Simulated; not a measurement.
Program: an electronic-structure code. Geometries: PBE0-D4/def2-TZVP. ΔE: electronic, gas phase. CBS: MP2 limit from def2 TZ/QZ plus the TZ coupled-cluster correction, frozen cores. Functionals use def2-TZVPP. For Se outer-core shells are correlated without core-valence functions, which leaves a few kJ/mol of doubt a bond. Scalar relativity is left out up to krypton. Each species was taken in one conformer, which may not be the lowest.

Consider the ligand exchange at a B–Se bond: `C[Se]B(F)F` + silanol → `FB(F)O[SiH3]` + `C[SeH]`.

```
       species  r2SCAN energy (Eh)
  `C[Se]B(F)F`         -2666.13077
     `O[SiH3]`          -367.13098
`FB(F)O[SiH3]`          -591.25234
      `C[SeH]`         -2442.03650
```

(1) Work out ΔE.

Largest T1 diagnostic among the species: 0.012.

Results:

(1) ΔE = (-591.25234) + (-2442.03650) − (-2666.13077) − (-367.13098) = -0.02709 Eh = -17.0 kcal/mol. CCSD(T)/CBS gives -17.4 kcal/mol.

Leaving LDA and LC-ωPBE aside and taking each functional with its dispersion term where it has one, the values, not all of them listed here, spread over 6.4 kcal/mol, from BHLYP-D4 to revPBE-D4. LDA lies −1.1 kcal/mol from PBE without D4. At CCSD(T), def2-SVP lies −5.6 kcal/mol from the extrapolated value and def2-TZVPP −0.7 kcal/mol.

Wall-clock times of runs on species here (6 to 8 atoms): revPBE-D4/def2-TZVPP single point (4 runs), 0.8 to 1.6 s each; PBE0-D4/def2-TZVP vibrational analysis (4 runs), 22 s to 1.8 min each. They ran on 2 to 4 threads of Arm Neoverse V1 (where recorded). Some hosts were shared, and the program was a development build.
